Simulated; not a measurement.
Species: neutral rubidium. Configuration: [Kr] 5s1. All-electron calculation, Dirac Kohn-Sham, B86b exchange with PBE correlation, spin-unpolarised, spherical densities, finite nucleus; Fermi nuclear charge, rms radius 4.2036 fm. Program: a radial shooting solver on a logarithmic mesh with Libxc functionals.

Normalised radial functions P(r) = r R(r) (large component), r in bohr:

r,3p3/2,4p3/2,5p3/2
0.002538,0.0037,0.0012,0.0002
0.002979,0.0051,0.0016,0.0003
0.003468,0.0068,0.0021,0.0004
0.00407,0.0092,0.0029,0.0005
0.004738,0.0123,0.0039,0.0007
0.00556,0.0167,0.0052,0.0010
0.006472,0.0221,0.0069,0.0013
0.007595,0.0298,0.0093,0.0017
0.008842,0.0393,0.0123,0.0023
0.01038,0.0525,0.0164,0.0030
0.01208,0.0687,0.0215,0.0040
0.01418,0.0908,0.0284,0.0053
0.0165,0.1175,0.0367,0.0068
0.01937,0.1530,0.0478,0.0089
0.02255,0.1949,0.0608,0.0113
0.02646,0.2489,0.0777,0.0144
0.0308,0.3102,0.0967,0.0180
0.03614,0.3854,0.1201,0.0223
0.04242,0.4703,0.1464,0.0272
0.04938,0.5570,0.1732,0.0321
0.05795,0.6491,0.2013,0.0374
0.06746,0.7289,0.2254,0.0418
0.07917,0.7926,0.2440,0.0453
0.09216,0.8191,0.2503,0.0464
0.1082,0.7932,0.2394,0.0443
0.1259,0.7013,0.2071,0.0383
0.1478,0.5207,0.1462,0.0269
0.172,0.2664,0.0622,0.0113
0.2019,-0.0774,-0.0488,-0.0094
0.235,-0.4495,-0.1653,-0.0310
0.2758,-0.8444,-0.2816,-0.0525
0.321,-1.1713,-0.3652,-0.0677
0.3767,-1.4110,-0.4022,-0.0741
0.4386,-1.5045,-0.3721,-0.0677
0.5147,-1.4523,-0.2650,-0.0468
0.5992,-1.2803,-0.0983,-0.0148
0.7031,-1.0169,0.1245,0.0274
0.8186,-0.7418,0.3517,0.0694
0.9606,-0.4774,0.5716,0.1078
1.127,-0.2722,0.7386,0.1327
1.312,-0.1409,0.8257,0.1381
1.54,-0.0607,0.8323,0.1208
1.793,-0.0232,0.7652,0.0829
2.104,-0.0069,0.6400,0.0237
2.449,-0.0018,0.4965,-0.0452
2.874,-0.0003,0.3474,-0.1247
3.346,-0.0001,0.2263,-0.2008
3.927,0.0000,0.1303,-0.2755
4.571,0.0000,0.0696,-0.3364
5.364,0.0000,0.0318,-0.3806
6.245,0.0000,0.0131,-0.3940
7.329,0.0000,0.0043,-0.3749
8.532,0.0000,0.0012,-0.3312
10.01,0.0000,0.0003,-0.2678
11.66,0.0000,0.0000,-0.2008
13.68,0.0000,0.0000,-0.1342
15.92,0.0000,0.0000,-0.0826
18.69,0.0000,0.0000,-0.0441
21.75,0.0000,0.0000,-0.0216
25.53,0.0000,0.0000,-0.0089

3p3/2: eigenvalue -221.90 eV, 1 radial node at r = 0.195 bohr, <r> = 0.522 bohr, 90 % of the charge inside 0.794 bohr. 4p3/2: eigenvalue -15.694 eV, 2 radial nodes at r = 0.189, 0.645 bohr, <r> = 1.74 bohr, 90 % of the charge inside 2.64 bohr. 5p3/2 (empty): eigenvalue -0.743 eV, 3 radial nodes at r = 0.188, 0.635, 2.22 bohr, <r> = 7.60 bohr, 90 % of the charge inside 11.6 bohr.

Cost: the calculation behind this took 0.16 s on one thread of Intel Xeon Platinum 8375C. The host was shared, so the time is rough.
